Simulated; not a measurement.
Reactions of `CC[SiH2][SiH2]F`.

Gas-phase electronic energies from the program, PBE0-D4/def2-TZVP geometries. CBS: MP2 limit from def2 TZ/QZ plus the TZ coupled-cluster correction, frozen cores. Functionals use def2-TZVPP. B3LYP here is the variant with VWN-RPA as its local correlation; programs differ in this. def2 core potentials past Kr. For Ge, In outer-core shells are correlated without core-valence functions, which leaves a few kJ/mol of doubt a bond. Scalar relativity is left out up to krypton. One conformer a species, not always the lowest.

| reaction | B3LYP-D4 (kJ/mol) | CCSD/CBS(def2) (kJ/mol) | PBE0-D4 (kJ/mol) | HF/CBS(def2) (kJ/mol) | CCSD(T)/CBS(def2) (kJ/mol) |
| --- | --- | --- | --- | --- | --- |
| `CC[SiH2][SiH2]F` + `C[N](C)[InH][SH]` → `F[SiH2][SiH3]` + `C[CH2][In]([SH])[N](C)C` | 19 | 15 | 22 | 25 | 13 |
| `CC[SiH2][SiH2]F` + `SCc1ccccc1` → `CCSCc1ccccc1` + `F[SiH2][SiH3]` | 26 | 30 | 28 | 37 | 27 |
| `CC[SiH2][SiH2]F` + GeH₄ → `F[SiH2][GeH3]` + `CC[SiH3]` | -15 | -17 | -12 | -18 | -16 |
| `CC[SiH2][SiH2]F` + `OB(O)S` → `CCSB(O)O` + `F[SiH2][SiH3]` | 28 | 30 | 29 | 29 | 28 |

Largest T1 diagnostic: 0.015, for `C[N](C)[InH][SH]`.

Wall times of runs on species here: PBE0-D4/def2-TZVP vibrational analysis (6 runs), 17 s to 2.5 min each. They ran on 2 threads of AMD EPYC 7R13 (where recorded), plus one NVIDIA H100 GPU for one of the runs. Some shared hosts and GPUs; development build.
